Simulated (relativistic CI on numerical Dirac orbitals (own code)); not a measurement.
Method of calculation: Dirac-Coulomb-Breit CI, separate exchange-only KLI orbitals for each configuration, a model potential for QED, unscaled Slater integrals (own radial code, finite nucleus).

The strongest absorption lines from the ground level of an ion, among the configurations computed and to levels below about 48300 eV (vacuum wavelength in Å, gf): 0.2581 (0.02), 0.2620 (0.023), 0.2812 (0.042), 0.2907 (0.06), 0.3485 (0.11), 0.3865 (0.27), 1.0341 (0.6), 42.262 (0.0049).

Question: Which ion is it?
A. Cn¹¹¹⁺
B. Cn¹⁰⁹⁺
C. Cn¹⁰⁷⁺
D. Lr¹⁰⁰⁺

Answer: B. Cn¹⁰⁹⁺ has 3 electrons and the ground level 2s ²S1/2; the strongest line goes to 2p ²P°3/2. The pattern of lines fixes the number of electrons, and along that sequence the line energies rise steadily with the charge (about as its square where n changes within one kind of shell, about linearly where n is kept but much faster in heavy ions where fine structure, which grows about as Z⁴, sets the gap, and irregularly where shells cross), which fixes Z. Configurations outside the model, such as inner-shell arrays, can give stronger lines. At this charge energies of transitions that change n are usually good to better than 1 %, and those within a shell (Δn = 0) to a few per cent.

Run time: the calculation behind this took 1.1 s of wall time on one thread (processor not recorded).
